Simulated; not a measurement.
`O[Si]1([SeH])CN1`, relaxed with RKS PBE0-D4/def2-TZVP from a PBE-D4/def2-SVP geometry. The force threshold is 0.005 eV/Å; the program also tests the step.

The species carries charge 0 and has multiplicity 1.

Start:

```xyz
10

O     0.413    2.010   -0.299
Si   -0.065    0.488    0.214
Se   -1.580    0.737    1.910
C     1.097   -0.896   -0.157
N    -0.276   -0.878   -0.797
H    -0.315    2.653   -0.378
H    -2.135   -0.604    1.599
H     1.965   -0.652   -0.806
H     1.301   -1.763    0.503
H    -0.404   -1.096   -1.789
```

How much energy does the relaxation release, and in how many steps? (An estimate is asked.)

The calculation gave: 1.99 kcal/mol, in 15 steps, 2 of them rejected.

Which bonds change most? (An estimate is asked.)

The program gave: O1–Si2 from 1.676 to 1.636 Å; Si2–N5 from 1.713 to 1.682 Å; Si2–C4 from 1.844 to 1.813 Å; Si2–Se3 from 2.287 to 2.260 Å.

Give the relaxed structure. (An estimate is asked.)

Computed: 
```xyz
10

O     0.372    1.968   -0.322
Si   -0.071    0.476    0.181
Se   -1.552    0.739    1.868
C     1.083   -0.886   -0.137
N    -0.277   -0.864   -0.814
H    -0.309    2.642   -0.349
H    -2.085   -0.609    1.643
H     1.940   -0.665   -0.775
H     1.250   -1.747    0.505
H    -0.351   -1.054   -1.799
```

Wall-clock time of a run on this molecule (10 atoms): PBE0-D4/def2-TZVP relaxation, 78 s. It ran on 4 threads of Arm Neoverse V1. The host was shared, and the program was a development build.
